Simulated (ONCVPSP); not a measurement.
# Gd (Z = 64): ONCV pseudisation with LDA (Perdew-Wang 92), scalar-relativistic reference atom.

ONCVPSP 4.0.1 was run on this input:

```
# ATOM AND REFERENCE CONFIGURATION
# atsym  z   nc   nv     iexc    psfile
  Gd 64.00   11    3  -001012      upf
#
#   n    l    f
    1    0    2.00
    2    0    2.00
    2    1    6.00
    3    0    2.00
    3    1    6.00
    3    2   10.00
    4    0    2.00
    4    1    6.00
    4    2   10.00
    5    0    2.00
    5    1    6.00
    4    3    7.00
    5    2    1.00
    6    0    2.00
#
# PSEUDOPOTENTIAL AND OPTIMIZATION
# lmax
    3
#
#   l,   rc,      ep,       ncon, nbas, qcut
    0    2.70    0.00    3    6    2.50
    1    2.40    0.35    4    8    4.10
    2    2.20    0.00    5    9    4.80
    3    0.95    0.00    3    8   16.90
#
# LOCAL POTENTIAL
# lloc, lpopt,  rc(5),   dvloc0
    4    2    0.95    0.00
#
# VANDERBILT-KLEINMAN-BYLANDER PROJECTORs
# l, nproj, debl
    0    1    1.70
    1    2    0.90
    2    1    0.30
    3    1    2.50
#
# MODEL CORE CHARGE
# icmod, fcfact, rcfact
    1    0.45    0.00
#
# LOG DERIVATIVE ANALYSIS
# epsh1, epsh2, depsh
   -2.00    5.00    0.02
#
# OUTPUT GRID
# rlmax, drl
    6.00    0.01
#
# TEST CONFIGURATIONS
# ncnf
    4
# nvcnf
#   n    l    f
    3
    4    3    7.00
    5    2    1.00
    6    0    1.00
#
    3
    4    3    7.00
    5    2    1.00
    6    0    0.00
#
    3
    4    3    7.00
    5    2    0.00
    6    0    0.00
#
    4
    4    3    7.00
    5    2    1.00
    6    0    0.00
    6    1    1.00
#
```

Command:

```bash
oncvpsp.x < Gd.dat > Gd.out
```

Resulting log (shortened: citation, most of the input echo, consistency checks and plot data are left out):

```
[... start of the log left out ...]
Begin loop to  construct optimized pseudo wave functions
and semi-local pseudopoentials for all angular momenta

Calculating optimized projector #   1

 for l=   0

    Fraction of norm inside rc  0.168195
    Optimizing pswf for qcut=   2.50 a_B^-1,  ecut=   3.11 Ha
    Residual kinetic energy error=  2.08D-04 Ha

    Energy error per electron        Cutoff
         Ha          eV             Ha
         0.01000     0.27211        1.15
         0.00100     0.02721        1.89
         0.00010     0.00272        7.52
         0.00001     0.00027       21.37

   Wellstate for l =  1  n =  7
     eigenvalue =   0.3500
     asymptotic potential =   0.8500
     half-point radius =  8.3855

   Wellstate for l =  1  n =  7
     eigenvalue =   1.2500
     asymptotic potential =   1.7500
     half-point radius =  4.4111

Calculating optimized projector #   1

 for l=   1

    Fraction of norm inside rc  0.064263
    Optimizing pswf for qcut=   4.10 a_B^-1,  ecut=   8.40 Ha

optimize: ERROR ps0norm > uunorm, code will stop
```

The run stopped because the continuity conditions at rc already need more norm inside rc than the all-electron wave has, so norm conservation cannot be met.

The run took about 0.72 s on one core of a shared server CPU.
